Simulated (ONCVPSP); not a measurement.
Plane-wave convergence, ONCV potential for Co (Z = 27)

| Quantity | Value |
| --- | --- |
| Element | cobalt (Co) |
| Generator | ONCVPSP 4.0.1 |
| Type | optimised norm-conserving Vanderbilt (ONCV) |
| Functional | PBE |
| Relativity | fully relativistic |
| Frozen core | [Ne] |
| Valence charge | 17 |
| Reference configuration | 3s2 3p6 3d7 4s1 (charge +1) |
| Partial waves | 3s+4s: rc 1.05 bohr, ncon 4, nbas 7, qcut 9.5 1/bohr, 2 projectors; 3p: rc 0.80 bohr, ncon 4, nbas 8, qcut 9.3 1/bohr, 2 projectors, debl 0.4 Ha; 3d: rc 1.50 bohr, ncon 5, nbas 9, qcut 10.6 1/bohr, 2 projectors, debl 2.1 Ha |
| Local potential | polynomial inside 0.60 bohr (lpopt 2, dvloc0 6 Ha) |
| Core correction | polynomial model core, fcfact 0.5 |

Open shells are filled in proportion to 2j + 1.

In the p channel the program set the typed energies aside and used -2.714, 0.250 Ha (j = l + 1/2; the other j can differ).

For each optimised wave give the share of its norm inside rc, the residual kinetic energy above qcut (Ha) and the cutoffs (Ha) for errors of 10, 1, 0.1 and 0.01 mHa per electron.

```csv
wave,norm inside rc,residual KE,10 mHa,1 mHa,0.1 mHa,0.01 mHa
3s,0.840,3.5e-04,32.1,41.2,92.6,121.4
4s,0.035,9.5e-05,22.7,35.9,45.1,82.4
3p j=3/2,0.534,1.7e-03,27.1,83.3,291.2,337.6
p projector 2 j=3/2,0.050,2.2e-04,22.0,29.9,71.4,370.2
3p j=1/2,0.546,1.5e-03,27.8,62.0,289.5,337.4
p projector 2 j=1/2,0.050,1.9e-04,22.6,30.6,62.8,357.1
3d j=5/2,0.819,2.9e-05,40.5,47.4,52.8,90.2
d projector 2 j=5/2,0.078,5.6e-05,38.5,47.3,54.2,103.4
3d j=3/2,0.822,2.9e-05,40.6,47.4,52.9,90.8
d projector 2 j=3/2,0.079,5.6e-05,38.5,47.4,54.3,103.9
```

The occupied waves need 83 Ha and 291 Ha for 1 and 0.1 mHa.

Cost: the ONCVPSP run behind this needed 6.4 s of wall time on one thread (processor not recorded).
